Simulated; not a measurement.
Basis-set extrapolation for C2H7AlS (PBE0-D4/def2-TZVP geometry, frozen core). Multiplicity 1, RHF reference.

```
                      def2-TZVPP   def2-QZVPP
                 HF  -719.294159  -719.316440
    MP2 correlation    -0.620065    -0.664502
CCSD(T) correlation    -0.700924      not run
```

Energies in hartree. Use E(X) = E(∞) + A·exp(−7.88·√X) for Hartree–Fock and E(X) = E(∞) + B·X^(−2.97) for correlation, with X = 3 and 4, and add CCSD(T) minus MP2 of the smaller set to the MP2 limit.

**Question.** What is the CCSD(T) energy at the basis-set limit?

**Answer.** HF limit: -719.316440 + (-0.022281) × 0.13774 = -719.31951. MP2 limit: -0.664502 + (-0.044437) × 0.74074 = -0.69742. Higher-order term: -0.700924 − (-0.620065) = -0.08086. Total: -720.09779 hartree, 64.4 kcal/mol below CCSD(T)/def2-TZVPP.

Wall-clock times of runs on this molecule (11 atoms): PBE0-D4/def2-TZVPP single point, 2.1 s; CCSD(T)/def2-TZVPP single point, 2.3 min. They ran on 4 threads (processor not recorded). The program was a development build.
